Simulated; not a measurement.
Molecule: LaO$_{2}$, charge 0, multiplicity 2. 
Structure (B3LYP-D3(BJ)/def2-TZVP minimum search):
```xyz
3

La     0.1121    -0.1038     0.1394
O      1.0615     0.5335    -1.5498
O     -1.8604     0.2063     0.5563
```
Charge 0, spin multiplicity 2.

Quantity: vertical ionisation energy (to the triplet state of charge +1; each state is the SCF solution reached for its spin; the UHF <S^2> is 1.08 for the doublet (pure: 0.75); for the triplet T1 is 0.056; for the doublet the Hartree-Fock reference is unstable and T1 is 0.071), in eV. Cores are frozen in MP2, double hybrids, RPA and coupled cluster. Open shells: UHF or UKS. Spin-orbit coupling is left out. The frozen core is the preceding noble-gas configuration, with the filled d and f shells of earlier blocks. Past Kr the def2 sets carry scalar-relativistic core potentials. 

| level | program | vertical ionisation energy (eV) |
|---|---|---|
| r2SCAN/def2-TZVPD | unnamed code | 8.65 |
| BHLYP/def2-TZVPD | unnamed code | (withheld) |
| wB97X-V/def2-TZVPD | unnamed code | (withheld) |
| B2PLYP/def2-TZVPD | unnamed code | 8.83 |
| CCSD/def2-TZVPPD | unnamed code | 8.17 |
| CCSD(T)/def2-SVPD | unnamed code | 8.46 |

**Question.** What belongs in the gaps?

**Answer.** 
- BHLYP/def2-TZVPD, vertical ionisation energy (eV): 7.87
- wB97X-V/def2-TZVPD, vertical ionisation energy (eV): 8.27
